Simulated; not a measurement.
Total energies of cis-Si(SMe2)2F4 (C4H12F4S2Si) from the program at PBE0-D4/def2-TZVP, gas phase (1 Eh = 27.2114 eV = 2625.5 kJ/mol). The reference geometry is relaxed at PBE-D4/def2-SVP.

```tsv
atom	x (Å)	y (Å)	z (Å)
Si1	-0.4282	-0.0543	0.8690
S2	1.6571	-0.9842	-0.2552
C3	1.4398	-2.7438	0.1379
C4	2.8938	-0.5142	0.9889
H5	1.1506	-2.8420	1.2012
H6	2.3681	-3.3019	-0.0888
H7	0.6089	-3.1015	-0.4961
H8	2.5056	-0.7637	1.9943
H9	3.8546	-1.0227	0.7815
H10	3.0109	0.5813	0.9093
F11	-1.8285	0.6563	1.3979
S12	-0.8592	1.0848	-1.3656
C13	-1.1227	2.7837	-0.7805
C14	-2.5748	0.5549	-1.6372
H15	-1.7911	2.7612	0.1008
H16	-1.5379	3.4068	-1.5954
H17	-0.1316	3.1611	-0.4717
H18	-3.1443	0.6839	-0.6976
H19	-3.0227	1.1282	-2.4711
H20	-2.5301	-0.5201	-1.8871
F21	0.0443	-0.8823	2.2244
F22	0.5726	1.2727	1.0725
F23	-1.1348	-1.3442	0.0686
```

| state | geometry | energy (Eh) |
| --- | --- | --- |
| charge 0 singlet | reference | -1644.48267 |
| charge 1 doublet | reference | -1644.14907 |
| free Si atom (triplet) | – | -289.24943 |
| free S atom (triplet) | – | -397.97371 |
| free C atom (triplet) | – | -37.80537 |
| free H atom (doublet) | – | -0.50104 |
| free F atom (doublet) | – | -99.67617 |

(1) Work out the vertical ionisation energy to the doublet.

(2) What is the binding energy per atom against free atoms?

(1) E(charge 1 doublet) − E(charge 0 singlet) = -1644.14907 − (-1644.48267) = 0.33360 Eh = 9.08 eV. For comparison, −ε of the highest occupied level is 7.43 eV at this level, 1.65 eV less.

(2) Atoms: 1 × (-289.24943) + 2 × (-397.97371) + 4 × (-37.80537) + 12 × (-0.50104) + 4 × (-99.67617) = -1641.13549 Eh. Binding: -1641.13549 − (-1644.48267) = 3.34718 Eh = 91.08 eV, or 3.96 eV for each of 23 atoms (no zero-point energy, no counterpoise term).

Of two timed runs behind this (PBE0-D4/def2-TZVP single point; inputs of 23 atoms), the shorter took 18 s of wall time and the longer 36 s, on 4 threads of Arm Neoverse V2. Launch command: `dft run in.yaml --threads 4 --pin off --events-out ev --progress --plain --max-ram 6963MiB`. The hosts were shared, so the times are rough. The program was a development build.
